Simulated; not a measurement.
# Nudged elastic band run: CH6Al2O

Input file:

```yaml
crystal:
  periodic: [false, false, false]
  atoms:
    - { symbol: C, position_ang: [-1.17046, -0.254481, -1.364159] }
    - { symbol: Al, position_ang: [0.219889, -0.332317, 0.037279] }
    - { symbol: O, position_ang: [1.135445, -1.786046, 0.230892] }
    - { symbol: Al, position_ang: [0.916104, 1.484311, 1.748103] }
    - { symbol: H, position_ang: [-2.054541, -0.835779, -1.06557] }
    - { symbol: H, position_ang: [-1.511169, 0.769669, -1.560009] }
    - { symbol: H, position_ang: [-0.820248, -0.673235, -2.317197] }
    - { symbol: H, position_ang: [0.992965, -2.552342, -0.340374] }
    - { symbol: H, position_ang: [0.224639, 1.624926, 3.185403] }
    - { symbol: H, position_ang: [2.067355, 2.555275, 1.445652] }
basis:
  gaussian: { orbitals: "6-31G*" }
hamiltonian:
  xc: b3lyp
neb:
  order_check: false
  images: 5
  f_tol: 0.03
  max_iterations: 41
  initial_path: linear
  final_atoms:
    - { symbol: C, position_ang: [-1.16843589, -0.2514364, -1.36768466] }
    - { symbol: Al, position_ang: [0.20026341, -0.33782485, 0.05477176] }
    - { symbol: O, position_ang: [1.07497012, -1.81089677, 0.28513496] }
    - { symbol: Al, position_ang: [0.94454484, 1.49687003, 1.72370304] }
    - { symbol: H, position_ang: [-1.95334523, -1.00504958, -1.21443043] }
    - { symbol: H, position_ang: [-1.6620025, 0.72684015, -1.41843111] }
    - { symbol: H, position_ang: [-0.72893368, -0.44620905, -2.35589809] }
    - { symbol: H, position_ang: [0.91248972, -2.59133805, -0.26086472] }
    - { symbol: H, position_ang: [2.11573903, 2.5367621, 1.39266728] }
    - { symbol: H, position_ang: [0.26468918, 1.68226342, 3.16105199] }
```

Command:

```bash
$ dft run input.yaml --threads 1 --pin off --max-ram 2048MiB --backend cpu --events-out ev --progress --plain --runs-dir out
```

Output, in part (warnings, iteration lines, the closing report on the highest movable image, with atoms numbered from 0):

```
NEB end point (image 0): max|allowed force component| = 6.540e-3 eV/Å (the criterion of neb.relax_end_points is 1.000e-2)
NEB end point (image 6): max|allowed force component| = 6.829e-3 eV/Å (the criterion of neb.relax_end_points is 1.000e-2)
NEB iter   1: max|band force component| = 6.694e-1 eV/Å  barrier→ = 0.1434 eV  barrier← = 0.1432 eV  Δτ_max = 0.1999 Å  (178 SCF iters)
NEB iter   2: max|band force component| = 3.806e-1 eV/Å  barrier→ = 0.0897 eV  barrier← = 0.0894 eV  CI = image 3  Δτ_max = 0.1112 Å  (137 SCF iters)
NEB iter   3: max|band force component| = 8.049e-2 eV/Å  barrier→ = 0.0575 eV  barrier← = 0.0572 eV  CI = image 3  Δτ_max = 0.0323 Å  (118 SCF iters)
NEB iter   4: max|band force component| = 5.483e-2 eV/Å  barrier→ = 0.0538 eV  barrier← = 0.0535 eV  CI = image 3  Δτ_max = 0.0381 Å  (120 SCF iters)
NEB iter   5: max|band force component| = 2.826e-2 eV/Å  barrier→ = 0.0528 eV  barrier← = 0.0525 eV  CI = image 3  Δτ_max = 0.0000 Å  (251 SCF iters)
Total energy: -16376.91993105 eV, -601.8407067911 hartree
Atom 0 at    -0.323651    -0.072091    -1.757583 Å, force    -0.007665    -0.028270    -0.001561 eV/Å
Atom 1 at    -0.026798    -0.410641     0.165609 Å, force     0.000155     0.009520    -0.004583 eV/Å
Atom 2 at    -0.170612    -2.024088     0.765556 Å, force     0.004055     0.000198     0.020037 eV/Å
Atom 3 at     0.563386     1.360872     1.979866 Å, force    -0.002485    -0.004335    -0.004674 eV/Å
Atom 4 at    -1.374090    -0.241548    -2.034363 Å, force     0.003426     0.006788     0.005163 eV/Å
Atom 5 at    -0.079591     0.961865    -2.029096 Å, force     0.000522     0.006444    -0.012274 eV/Å
Atom 6 at     0.280720    -0.733183    -2.393903 Å, force     0.002347     0.006284     0.006246 eV/Å
Atom 7 at    -0.384343    -2.763837     0.181871 Å, force    -0.002156     0.001544    -0.014100 eV/Å
Atom 8 at     0.787235     1.015511     3.523376 Å, force    -0.000318    -0.007294     0.001615 eV/Å
Atom 9 at     0.727722     2.907121     1.598688 Å, force     0.002117     0.009120     0.004131 eV/Å
Dipole moment:    -0.096912    -0.153980    -0.419623 e Å
```

The forces met the threshold. Another band between the same ends (5 images) ends at a top of the same energy, where a vibrational analysis finds 1 clearly imaginary mode.

Final band (atoms are numbered from 1 in the order of the input):

```
image  path coordinate (Å)  energy (eV)  dihedral O3–Al2–Al4–H10 (°)
    0                 0.00        0.000                           90
    1                 0.91        0.013                          119
    2                 1.82        0.040                          149
    3                 2.73        0.053                         -180
    4                 3.64        0.039                         -149
    5                 4.55        0.013                         -119
    6                 5.46        0.000                          -90
```

Time of the run: 4.1 min on 1 thread of Intel(R) Xeon(R) Processor @ 2.50GHz (Skylake/Cascade Lake), with other jobs on the host, peak memory 0.17 GiB.
